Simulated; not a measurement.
A nucleus of charge 87.1 with 86 electrons, 86 electrons, occupied as [Rn].

Method: scalar-relativistic Kohn-Sham, PBE, spin-unpolarised, spherical densities, point nucleus; computed with a radial shooting solver on a logarithmic mesh with Libxc functionals.

Energy parts (eV):
part                       energy
total                  -662035.99
kinetic                 763193.52
electron-nucleus      -1663337.48
Hartree                 249770.31
exchange-correlation    -11662.34

Orbitals (lengths in bohr, moments of r in powers of bohr; r(max) is where P^2 peaks; r(90%) holds 90 % of the orbital's charge):
orbital  occ.  eigenvalue (eV)       <r^4>    r(max)  r(90%)
1s          2        -101706.1   2.600e-07  0.008924  0.0272
2s          2        -18619.03  0.00003657   0.05240  0.0967
2p          6        -15726.81  0.00003177   0.04420  0.0933
3s          2        -4599.849    0.001299    0.1480   0.235
3p          6        -3785.396    0.001497    0.1495   0.244
3d         10        -3021.001    0.001151    0.1220   0.229
4s          2        -1119.014     0.02720    0.3309   0.500
4p          6        -852.5792     0.03711    0.3514   0.541
4d         10        -564.9764     0.04799    0.3555   0.579
4f         14        -252.9220     0.06351    0.3136   0.620
5s          2        -229.7756      0.5527    0.7022    1.06
5p          6        -151.0814      0.9324    0.7809    1.21
5d         10         -64.7045       2.301    0.9043    1.52
6s          2         -35.0210       17.29     1.573    2.51
6p          6         -18.4739       47.46     1.924    3.23

The highest occupied level is 6p at -18.474 eV. Summed over all electrons, <r^2> = 64.48 bohr^2, which gives a Langevin (diamagnetic) susceptibility term of -51.1 x 10^-6 cm^3/mol. The density falls to 0.001 e/bohr^3 at r = 4.17 bohr.

Run time: the run behind this needed 0.22 s of wall time on one thread (processor not recorded).
